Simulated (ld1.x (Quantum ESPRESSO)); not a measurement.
Pseudopotential generation for B: PAW, PW91, scalar-relativistic.

ld1.x (Quantum ESPRESSO) 7.5 input, shortened:

```
&input
   title='B', zed=5., rel=1, dft='PW91', iswitch=3,
   config='[He] 2s2 2p1'
 /
 &inputp
   pseudotype=3, lpaw=.true., tm=.true., lloc=-1, rcloc=1.40,
   nlcc=.true., rcore=0.80,
   which_augfun='PSQ', rmatch_augfun_nc=.true.
 /
4
2S  1  0   2.00   0.00  0.75  1.00  0.0
2S  1  0   0.00   1.35  0.75  1.00  0.0
2P  2  1   1.00   0.00  1.60  2.10  0.0
2P  2  1   0.00   0.35  1.60  2.10  0.0
 &test
   configts(1)='2s2 2p1'
 /
```

Problem. Does this generation succeed?

Solution. No. ld1.x (Quantum ESPRESSO) 7.5 stopped with "new_paw_hamiltonian: negative rho": the pseudo-density turned negative during the self-consistent test, most likely because a state had been found with a wrong node count and its wave set to zero before. Before that it printed "Warning: n=1, l=0 expected 0 nodes, found 1".

Time and hardware: the run behind this lasted 0.3 s of wall time on one thread (processor not recorded).
